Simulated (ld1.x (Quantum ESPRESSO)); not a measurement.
# Pseudopotential generation for titanium: PAW, LDA (PZ), scalar-relativistic.

The input file (ld1.x (Quantum ESPRESSO) 7.5):

```
&input
   title='Ti', zed=22., rel=1, dft='PZ', iswitch=3,
   config='[Ar] 3d2 4s1.5 4p0',
   nld=3, rlderiv=2.35, eminld=-7.0, emaxld=5.0, deld=0.02
 /
 &inputp
   pseudotype=3, lpaw=.true., tm=.true., lloc=-1, rcloc=1.75,
   nlcc=.true., rcore=1.75,
   which_augfun='BESSEL', rmatch_augfun=1.05,
   file_pseudopw='Ti.UPF', file_wfcaegen='ae.wfc', file_wfcncgen='nc.wfc', file_beta='beta', file_chi='chi', file_wfcusgen='us.wfc'
 /
6
3S  1  0   2.00   0.00  1.80  2.00  0.0
4S  2  0   1.50   0.00  1.80  2.00  0.0
3P  2  1   6.00   0.00  1.75  2.15  0.0
4P  3  1   0.00   0.00  1.75  2.15  0.0
3D  3  2   2.00   0.00  1.45  1.85  0.0
3D  3  2   0.00   2.60  1.45  1.85  0.0
 &test
   configts(1)='3s2 3p6 3d2 4s1.5 4p0'
 /
```

Command:

```bash
ld1.x < Ti.in > Ti.out
```

Output (shortened: banner, matrices, multipoles, cross overlaps and the repeated all-electron block are left out):

```
Program LD1 v.7.5
     --------------------------- All-electron run ----------------------------

     Ti
     scalar relativistic calculation

     atomic number is 22.00
     dft =PZ   lsd =0 sic =0 latt =0  beta=0.20 tr2=1.0E-14
     Exchange-correlation= PZ
                           (   1   1   0   0   0   0   0)
     mesh =1177 r(mesh) = 100.37945 a.u. xmin = -7.00 dx = 0.01250
     1 Ry =  13.60569312 eV, c = 137.03599908

     n l     nl                  e(Ry)          e(Ha)          e(eV)
     1 0     1S 1( 2.00)      -357.1757      -178.5878     -4859.6225
     2 0     2S 1( 2.00)       -39.6122       -19.8061      -538.9509
     2 1     2P 1( 6.00)       -32.8880       -16.4440      -447.4644
     3 0     3S 1( 2.00)        -4.8335        -2.4168       -65.7632
     3 1     3P 1( 6.00)        -3.1081        -1.5541       -42.2883
     3 2     3D 1( 2.00)        -0.5797        -0.2898        -7.8868
     4 0     4S 1( 1.50)        -0.5515        -0.2758        -7.5042
     4 1     4P 1( 0.00)        -0.2974        -0.1487        -4.0458

     final scf error:  5.4E-15 reached in  38 iterations

     Etot =   -1703.221555 Ry,    -851.610778 Ha,  -23173.509800 eV

     Ekin =    1716.611397 Ry,     858.305698 Ha,   23355.687872 eV
     Encl =   -4047.771486 Ry,   -2023.885743 Ha,  -55072.736667 eV
     Eh   =     707.843692 Ry,     353.921846 Ha,    9630.704057 eV
     Exc  =     -79.905158 Ry,     -39.952579 Ha,   -1087.165062 eV

     normalization and overlap integrals

     s(1S/1S) =  1.000000  <r> =   0.0697  <r2> =    0.0065  r(max) =   0.0455
     s(2S/2S) =  1.000000  <r> =   0.3259  <r2> =    0.1256  r(max) =   0.2682
     s(2P/2P) =  1.000000  <r> =   0.2903  <r2> =    0.1040  r(max) =   0.2196
     s(3S/3S) =  1.000000  <r> =   1.0092  <r2> =    1.1765  r(max) =   0.8685
     s(3P/3P) =  1.000000  <r> =   1.0877  <r2> =    1.3968  r(max) =   0.9016
     s(3D/3D) =  1.000000  <r> =   1.5640  <r2> =    3.2630  r(max) =   0.9719
     s(4S/4S) =  1.000000  <r> =   3.3056  <r2> =   12.4963  r(max) =   2.8122
     s(4P/4P) =  1.000000  <r> =   4.2152  <r2> =   20.4702  r(max) =   3.5217

     ------------------------ End of All-electron run ------------------------

     --------------------- Generating PAW atomic setup --------------------

      Generating local potential from pseudized AE potential:
      Matching radius rcloc =   1.7500

      Local pseudo, rcloc= 1.749 Estimated cut-off energy=     7.91 Ry

      Computing core charge for nlcc:

       r > 1.77 : true rho core
       r < 1.77 : rho core = a sin(br)/r    a=   0.00  b=   1.68

      Integrated core pseudo-charge :   0.00
      Wfc-us  3S rcutus= 1.982  Estimated cut-off energy=    14.33 Ry
      Wfc-us  4S rcutus= 1.982  Estimated cut-off energy=    29.72 Ry
      Wfc-us  3P rcutus= 2.136  Estimated cut-off energy=    18.97 Ry
      Wfc-us  4P rcutus= 2.136  Estimated cut-off energy=    36.15 Ry
      Wfc-us  3D rcutus= 1.839  Estimated cut-off energy=    33.99 Ry
      Wfc-us  3D rcutus= 1.839  Estimated cut-off energy=    29.24 Ry

     Required augmentation: BESSEL   radius:    1.050000
     Suggested rho cutoff for augmentation:  88.24 Ry

     Estimated PAW energy = -179.220230 Ryd

     ------------------- End of pseudopotential generation -------------------

     Computing logarithmic derivative in   2.34604
     Computing logarithmic derivative in   2.34604
     Computing the partial wave expansion
     R is outside the sphere for l=    0 j= 0.00
     R is outside the sphere for l=    0 j= 0.00
     R is outside the sphere for l=    1 j= 0.00
     R is outside the sphere for l=    1 j= 0.00
     R is outside the sphere for l=    2 j= 0.00
     R is outside the sphere for l=    2 j= 0.00

     ---------------------- Testing the pseudopotential ----------------------

     Ti
     scalar relativistic calculation

     atomic number is 22.00   valence charge is 12.00
     dft = SLA  PZ   NOGX NOGC   lsd =0 sic =0 latt =0  beta=0.20 tr2=1.0E-14
     mesh =1177 r(mesh) = 100.37945 xmin = -7.00 dx = 0.01250

     n l     nl             e AE (Ry)        e PS (Ry)    De AE-PS (Ry)
     1 0     3S   1( 2.00)       -4.83350       -4.83347       -0.00003
     2 1     3P   1( 6.00)       -3.10813       -3.10810       -0.00004
     3 2     3D   1( 2.00)       -0.57967       -0.57964       -0.00002
     2 0     4S   1( 1.50)       -0.55155       -0.55155       -0.00000
     3 1     4P   1( 0.00)       -0.29736       -0.29736       -0.00000

     eps = 9.8E-16  iter =  6

     Etot =   -1703.221555 Ry,    -851.610778 Ha,  -23173.509800 eV
     Etotps =  -179.220184 Ry,     -89.610092 Ha,   -2438.414826 eV

     Ekin =     137.726801 Ry,      68.863400 Ha,    1873.868588 eV
     Encl =    -327.114242 Ry,    -163.557121 Ha,   -4450.615989 eV
     Ehrt =      90.072494 Ry,      45.036247 Ha,    1225.498719 eV
     Ecxc =     -79.905238 Ry,     -39.952619 Ha,   -1087.166144 eV
     (Ecc =      -0.000001 Ry,      -0.000000 Ha,      -0.000014 eV)

     ---------------------- End of pseudopotential test ----------------------
```

The ghost test of this file was not conclusive. Its overlap operator is not positive definite in a basis up to 400 Ry (lowest eigenvalue s -0.06, p -0.01), so the file is unfit for use: the generalised eigenproblem breaks down once the basis is large enough, and its test numbers describe a broken file.

Generation and configuration tests took about 1.8 s on one core of a shared server CPU.

Transferability test of the new file with ld1.x, input:

```
&input
   title='Ti', zed=22., rel=1, dft='PZ', iswitch=2,
   config='[Ar] 3d2 4s1.5 4p0'
 /
 &test
   file_pseudo='Ti.UPF', nconf=10,
   configts(1)='3s2 3p6 3d2 4s1.5 4p0',
   configts(2)='3s2 3p6 3d2 4s2 4p0',
   configts(3)='3s2 3p6 3d2 4s1 4p0',
   configts(4)='3s2 3p6 3d2 4s0 4p0',
   configts(5)='3s2 3p6 3d2 4s0 4p1',
   configts(6)='3s1 3p6 3d2 4s2 4p0',
   configts(7)='3s2 3p6 3d2 4s0 4p2',
   configts(8)='3s2 3p6 3d1 4s2 4p1',
   configts(9)='3s2 3p6 3d2 4s1.5 4p0', lsdts(9)=1,
   configts(10)='3s2 3p6 3d2 4s2 4p0', lsdts(10)=1
 /
```

```bash
ld1.x < Ti.test.in > Ti.test.out
```

Pseudopotential blocks of its output, shortened (energy terms left out):

```
     ---------------------- Testing the pseudopotential ----------------------

     n l     nl             e AE (Ry)        e PS (Ry)    De AE-PS (Ry)
     1 0     3S   1( 2.00)       -4.83350       -4.83347       -0.00003
     2 1     3P   1( 6.00)       -3.10813       -3.10810       -0.00004
     3 2     3D   1( 2.00)       -0.57967       -0.57964       -0.00002
     2 0     4S   1( 1.50)       -0.55155       -0.55155       -0.00000
     3 1     4P   1( 0.00)       -0.29736       -0.29736       -0.00000

     eps = 9.8E-16  iter =  6

     Etot =   -1703.221555 Ry,    -851.610778 Ha,  -23173.509799 eV
     Etotps =  -179.220184 Ry,     -89.610092 Ha,   -2438.414826 eV

     ---------------------- End of pseudopotential test ----------------------

          ---------------------- Testing the pseudopotential ----------------------

     n l     nl             e AE (Ry)        e PS (Ry)    De AE-PS (Ry)
     1 0     3S   1( 2.00)       -4.57615       -4.57597       -0.00018
     2 1     3P   1( 6.00)       -2.85064       -2.85034       -0.00031
     3 2     3D   1( 2.00)       -0.32801       -0.32788       -0.00013
     2 0     4S   1( 2.00)       -0.33810       -0.33813        0.00002
     3 1     4P   1( 0.00)       -0.11313       -0.11322        0.00009

     eps = 9.0E-15  iter = 14

     Etot =   -1703.443259 Ry,    -851.721630 Ha,  -23176.526240 eV
     Etotps =  -179.441911 Ry,     -89.720956 Ha,   -2441.431579 eV
     dEtot_ae =      -0.221704 Ry
     dEtot_ps =      -0.221727 Ry,   Delta E=       0.000023 Ry

     ---------------------- End of pseudopotential test ----------------------

          ---------------------- Testing the pseudopotential ----------------------

     n l     nl             e AE (Ry)        e PS (Ry)    De AE-PS (Ry)
     1 0     3S   1( 2.00)       -5.11765       -5.11778        0.00013
     2 1     3P   1( 6.00)       -3.39212       -3.39240        0.00028
     3 2     3D   1( 2.00)       -0.85556       -0.85566        0.00009
     2 0     4S   1( 1.00)       -0.77914       -0.77909       -0.00005
     3 1     4P   1( 0.00)       -0.49809       -0.49792       -0.00017

     eps = 2.4E-15  iter = 15

     Etot =   -1702.889395 Ry,    -851.444697 Ha,  -23168.990524 eV
     Etotps =  -178.888009 Ry,     -89.444005 Ha,   -2433.895356 eV
     dEtot_ae =       0.332161 Ry
     dEtot_ps =       0.332175 Ry,   Delta E=      -0.000014 Ry

     ---------------------- End of pseudopotential test ----------------------

          ---------------------- Testing the pseudopotential ----------------------

     n l     nl             e AE (Ry)        e PS (Ry)    De AE-PS (Ry)
     1 0     3S   1( 2.00)       -5.75195       -5.75225        0.00030
     2 1     3P   1( 6.00)       -4.02502       -4.02591        0.00089
     3 2     3D   1( 2.00)       -1.46451       -1.46475        0.00024
     2 0     4S   1( 0.00)       -1.24472       -1.24445       -0.00026
     3 1     4P   1( 0.00)       -0.90742       -0.90687       -0.00055

     eps = 3.6E-15  iter = 17

     Etot =   -1701.875119 Ry,    -850.937560 Ha,  -23155.190608 eV
     Etotps =  -177.873805 Ry,     -88.936902 Ha,   -2420.096403 eV
     dEtot_ae =       1.346436 Ry
     dEtot_ps =       1.346379 Ry,   Delta E=       0.000056 Ry

     ---------------------- End of pseudopotential test ----------------------

          ---------------------- Testing the pseudopotential ----------------------

     n l     nl             e AE (Ry)        e PS (Ry)    De AE-PS (Ry)
     1 0     3S   1( 2.00)       -5.20676       -5.19717       -0.00959  !
     2 1     3P   1( 6.00)       -3.48051       -3.46983       -0.01068  !
     3 2     3D   1( 2.00)       -0.93596       -0.92880       -0.00715  !
     2 0     4S   1( 0.00)       -0.82825       -0.82684       -0.00142
     3 1     4P   1( 1.00)       -0.54301       -0.54432        0.00131

     eps = 3.1E-15  iter = 17

     Etot =   -1702.606567 Ry,    -851.303284 Ha,  -23165.142465 eV
     Etotps =  -178.606061 Ry,     -89.303031 Ha,   -2430.059261 eV
     dEtot_ae =       0.614988 Ry
     dEtot_ps =       0.614123 Ry,   Delta E=       0.000865 Ry

     ---------------------- End of pseudopotential test ----------------------
```

The test run then stopped with an error in new_paw_hamiltonian: “negative rho”.
